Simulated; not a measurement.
Dimer: HCl (SMILES Cl) (first 2 atoms) with C2H6O (SMILES COC); geometry from B3LYP-D3(BJ)/def2-TZVP. The chlorine faces the ether's oxygen and the H of HCl points away, so this is not the more strongly bound hydrogen-bonded complex.
(charge 0, multiplicity 1):
```xyz
11

Cl    -0.425     0.488     0.355
H     -1.112     0.835    -0.672
C     -0.196    -1.213     3.479
O      0.753    -0.231     3.125
C      0.508     1.007     3.754
H     -1.210    -0.910     3.189
H     -0.184    -1.408     4.559
H      0.067    -2.126     2.948
H     -0.475     1.409     3.476
H      1.280     1.699     3.422
H      0.553     0.915     4.847
```

Basis-set superposition error: the interaction energy with monomers in their own basis, and in the dimer's basis (counterpoise).

Codes used: unnamed code (Gaussian orbitals). Values without a source in brackets are computed.

```csv
level,uncorrected (meV),counterpoise (meV),difference
HF/aug-cc-pV(D+d)Z,10.4,23.3,12.9
HF/aug-cc-pV(T+d)Z,25.1,28.1,3.1
revPBE/def2-TZVPPD,34.5,37.3,2.8
B97M-V/def2-TZVPPD,-76.2,-74.0,2.2
PBE0/def2-TZVPPD,-24.9,-22.3,2.6
CAM-B3LYP/def2-TZVPPD,-28.9,-25.8,3.2
wB97X-V/def2-TZVPPD,-73.7,-71.0,2.7
wB97M-V/def2-TZVPPD,-75.5,-72.5,3.0
SCS-MP2/aug-cc-pV(T+d)Z,-74.6,-54.4,20.1
CCSD(T)/aug-cc-pV(D+d)Z,-100.8,-58.5,42.3
```

The error is largest for CCSD(T)/aug-cc-pV(D+d)Z (42.3 meV) and smallest for B97M-V/def2-TZVPPD (2.2 meV).

The program is a first-principles code.
